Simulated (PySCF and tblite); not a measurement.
The numbers below are computed, except where a source is named.
System: C6H5N3O, numbered as in [cH:1]1[cH:2][cH:3][n:4](-[c:5]2[n:6][cH:7][n:8][o:9]2)[cH:10]1.

For the rotation about the N4–C5 bond (torsion C3–N4–C5–N6 from 0° to 180°, rising): electronic barrier 7.07 kcal/mol, zero-point change -0.30 kcal/mol, thermal and entropy terms at 200 K a further 0.20 kcal/mol (symmetry numbers apart). The minimum is Cs, the saddle Cs. Geometries: GFN2-xTB; energies: PBE0/pcSseg-1 + D3(BJ), IEF-PCM acetone; zero-point and thermal terms from GFN2-xTB harmonic modes (soft modes blended into free rotors). Rate constants are transition-state-theory values, counting equivalent paths, without tunnelling. (PySCF 2.14 with density fitting, tblite 0.8.)

(1) How many equivalent paths lead out of the minimum?

(2) Work out the rate at 200 K.

Results:

(1) 2: the symmetry number of the minimum is 1, that of the saddle displaced along its mode 1, and the displaced saddle is chiral while the minimum is not, which doubles the count.

(2) ΔG‡ = 6.97 kcal/mol; k_B T/h = 4.2×10¹² s⁻¹; exp(−ΔG‡/RT) = 2.4×10⁻⁸; times 2 gives k = 2×10⁵ s⁻¹. Wigner's tunnelling factor for the 94i cm⁻¹ mode would be 1.02.

Time and hardware: the run behind this (15 atoms in its input) took 59 s of wall time on one thread of Arm Neoverse V2, with a peak memory of 0.94 GiB. The host was shared with other jobs, which can slow a run.
